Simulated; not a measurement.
Starting geometry of a relaxation: [H9Si4]+ (intended: bonds 9 H–Si, 3 Si–Si), torsions set: Si1-Si2-Si3-Si4 = 60 deg, Si2-Si3-Si4-H11 = 90 deg.

```xyz
13

Si     2.3442     1.3796    -0.3867
Si     0.1443     1.0607    -1.1598
Si    -1.0331    -0.9347    -0.5877
Si    -1.3033    -1.2419     1.7231
H      3.2883     0.2805    -0.1491
H      3.1704     2.5314     0.0260
H     -0.4482     2.3238    -0.6639
H      0.3992     1.3186    -2.5927
H     -2.2483    -0.8142    -1.4107
H     -0.2300    -1.9419    -1.3058
H     -2.5554    -0.6075     2.1240
H     -1.3661    -2.6894     1.9571
H     -0.1617    -0.6647     2.4266
```
Charge +1, spin multiplicity 1.

Q: Describe the outcome of relaxing it with PBE0/def2-TZVP, restricted.

A: After 45 energy evaluations the energy has fallen by 26.1 kcal/mol and it rearranges. Against the intended bonding: Newly counted as bonds: Si1–H10 (4.30 → 1.67 Å). The end point (C1): minimum.

Final geometry:
```xyz
13

Si     1.8783     0.3803    -0.7638
Si    -0.0223     1.6321    -1.1958
Si    -0.6205    -0.4745    -0.3881
Si    -1.4121    -0.9526     1.7852
H      2.5580    -0.3729    -1.8368
H      2.6406     0.5974     0.4831
H     -0.2264     2.7476    -0.2523
H     -0.3103     1.8498    -2.6258
H     -0.8174    -1.4434    -1.4943
H      0.9896    -0.9019    -0.1553
H     -2.8706    -0.7149     1.6992
H     -1.0605    -2.3600     2.0719
H     -0.7262     0.0130     2.6731
```

Another start of this set ends 2.43 kcal/mol lower at this level (bonds 10 H–Si, 3 Si–Si; C1). Bonds are judged by distance (1.2 times the sum of covalent radii, 1.32 for bridging hydrogen, 1.5 where pieces are held stiffly; atoms across a flat four-ring of two O, N, S or halogen bridges, and doubly bridged s-block atoms, are not joined).

The first relaxation and Hessian took roughly 18 core-minutes.
